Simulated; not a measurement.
Task: Valence configurations of Am (all share [Rn]). Calculated with a radial shooting solver on a logarithmic mesh with Libxc functionals: Dirac Kohn-Sham, PBEsol, spin-unpolarised, spherical densities, point nucleus; open shells fill j = l - 1/2 first. Order these by energy: 5f7 7s1 7p1; 5f4 6d3 7s2; 5f5 6d2 7s2; 5f7 7s1.5 7p0.5; 5f7 6d1 7s1; 5f6 6d1 7s2; 5f7 7s2; 5f5 7s2 7p2; 5f6 7s2 7p1.

Result: From the lowest, in eV above it: 5f7 7s2 0.000; 5f6 6d1 7s2 1.293; 5f7 7s1.5 7p0.5 1.302; 5f6 7s2 7p1 2.437; 5f7 6d1 7s1 2.506; 5f7 7s1 7p1 2.631; 5f5 6d2 7s2 6.280; 5f5 7s2 7p2 10.996; 5f4 6d3 7s2 14.039. NIST lists [Rn] 5f7 7s2 as the ground configuration; this level of theory agrees among the configurations tried. The energies are those of spherical spin-averaged densities, not of single terms. No valid solution was reached for [Rn] 5f8 7s1.

Run times: 10 timed runs behind this (1 unconverged or failed) lasted 0.29 to 3 s of wall time each (median 0.31 s), on one thread (processor not recorded).
